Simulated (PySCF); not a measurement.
trans-dichloroethylene cation (C₂H₂Cl₂), SMILES Cl/C=C/Cl (connectivity only; charge and spin as stated), charge +1, multiplicity 2. Atoms are numbered in the order given.

```xyz
6

Cl    -0.0561     2.0990     0.0000
C      0.4625     0.5263     0.0000
C     -0.4625    -0.5263     0.0000
Cl     0.0561    -2.0990     0.0000
H      1.5472     0.3494     0.0000
H     -1.5472    -0.3494     0.0000
```
Charge +1, spin multiplicity 2.

Geometry: r2SCAN-D4/def2-SVP. The spin state was assumed, not searched.

Two levels are set side by side: PBE/pcH-1 (PySCF) and PBE0/pcH-1 (PySCF). Contact hyperfine couplings, same geometry. Differences are taken from unrounded values.

```tsv
quantity	PBE0	PBE	PBE minus PBE0
A(iso) of 35Cl, atom Cl1 (MHz)	9.3	2.2	-7.1
A(iso) of 13C, atom C2 (MHz)	15.9	11.6	-4.2
A(iso) of 13C, atom C3 (MHz)	15.9	11.6	-4.2
A(iso) of 35Cl, atom Cl4 (MHz)	9.3	2.2	-7.1
A(iso) of 1H, atom H5 (MHz)	-25.0	-21.4	3.6
A(iso) of 1H, atom H6 (MHz)	-25.0	-21.4	3.6
```

Rough cost on one machine, each run with all the roots and properties that it gave: PBE0 against PBE within a factor of 2.
